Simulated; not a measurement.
These are the eigenvalues of the occupied orbitals of an atom or ion with whole-number occupations (hartree). Calculated with a radial shooting solver on a logarithmic mesh with Libxc functionals: scalar-relativistic Kohn-Sham, exchange-only LDA, spin-polarised, spherical densities, point nucleus.

1s down: -4325.155
1s up: -4325.154
2s up: -858.4127
2s down: -858.3941
2p up: -723.3165
2p down: -723.2999
3s up: -261.7324
3s down: -261.4221
3p up: -224.1532
3p down: -223.8277
3d up: -191.8894
3d down: -191.6319
4s up: -106.9240
4s down: -106.4949
4p up: -93.88686
4p down: -93.48713
4d up: -81.31671
4d down: -80.92027
4f up: -68.99022

Which element is it, and in what charge state? The configuration may be excited. Open shells, if any, are filled with parallel spins first.

Answer. Z = 92, uranium, charge +41: U41+ in [Kr] 4d10 4f5. The list shows which subshells hold electrons but not how many an open one holds; the 1s level, -4325.2 hartree, gives Z - s = 93.0 by -(Z - s)^2/2, which with screening and relativity narrows Z to a few neighbours, and the depths of the outer levels then fix element, charge and occupations together.

Cost: the calculation behind this needed 0.33 s of wall time on one thread (processor not recorded).
